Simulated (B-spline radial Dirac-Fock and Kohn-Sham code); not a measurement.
These are calculated numbers from a radial atomic solver; the model is multi-electron Dirac-Fock with separately optimised hole states, Breit and Lamb-shift corrections added in first order. No correlation.

Question: Identify the element and charge state from the binding energies below (tabulated ground configuration; the least bound level is included).

```csv
level,binding energy (eV)
1s,66692.6
2p3/2,10917.3
3d3/2,3042.0
3d5/2,2986.0
4p1/2,1595.0
4p3/2,1517.9
4d,1352.9
```

Answer: Hf³³⁺: Z = 72 with 39 electrons, [Kr] 4d3. The hydrogen-like estimate √(E/Ry) = 70.0 for the K level lies 2.0 below Z (screening lowers it, relativity raises it); the outermost level, at 1352.9 eV, fixes the charge.

Question: An atom or ion in its tabulated ground configuration has these computed binding energies (the last is its least bound level). Which is it?

```csv
level,binding energy (eV)
M1,9153.7
M2,8744.9
M3,7496.0
M4,6873.1
M5,6631.9
N1,3972.7
"N6,7",2687.1
```

Answer: Cf⁵⁰⁺: Z = 98 with 48 electrons, [Kr] 4d10 4f2.
